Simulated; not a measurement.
The protactinium ion Pa58+, configuration [Ar] 3d10 4s2 4p3. All-electron calculation, Dirac Kohn-Sham, Wu-Cohen GGA, spin-unpolarised, spherical densities, point nucleus; open shells fill j = l - 1/2 first. Program: a radial shooting solver on a logarithmic mesh with Libxc functionals. Some entries of the table are withheld. Estimate them.

| orbital | occ. | eigenvalue (eV) | <r> (bohr) | <r^2> (bohr^2) |
|---|---|---|---|---|
| 1s1/2 | 2 | -116184.7 | 0.01386 | 0.0002695 |
| 2s1/2 | 2 | -24335.99 | (1) | 0.003967 |
| 2p1/2 | 2 | -23589.52 | (2) | 0.002740 |
| 2p3/2 | 4 | -19949.76 | (3) | 0.003898 |
| 3s1/2 | 2 | (4) | 0.1472 | 0.02491 |
| 3p1/2 | 2 | -8147.435 | 0.1381 | 0.02233 |
| 3p3/2 | 4 | -7277.930 | 0.1551 | 0.02791 |
| 3d3/2 | 4 | (5) | 0.1334 | (6) |
| 3d5/2 | 6 | (7) | 0.1385 | (8) |
| 4s1/2 | 2 | -4121.201 | 0.2925 | 0.09654 |
| 4p1/2 | 2 | -3976.881 | 0.2872 | 0.09379 |
| 4p3/2 | 1 | -3677.666 | 0.3112 | 0.1099 |
| 4d3/2 | 0 | -3462.640 | 0.2966 | (9) |
| 4d5/2 | 0 | -3399.899 | 0.3031 | (10) |
| 5s1/2 | 0 | -2431.284 | 0.4907 | 0.2699 |

Answer. 
(1) 2s1/2 <r> (bohr): 0.05736
(2) 2p1/2 <r> (bohr): 0.04652
(3) 2p3/2 <r> (bohr): 0.05657
(4) 3s1/2 eigenvalue (eV): -8474.886
(5) 3d3/2 eigenvalue (eV): -6777.079
(6) 3d3/2 <r^2> (bohr^2): 0.02078
(7) 3d5/2 eigenvalue (eV): -6596.885
(8) 3d5/2 <r^2> (bohr^2): 0.02225
(9) 4d3/2 <r^2> (bohr^2): 0.1009
(10) 4d5/2 <r^2> (bohr^2): 0.1052

The run behind this took 0.14 s (wall time) on one thread (processor not recorded).
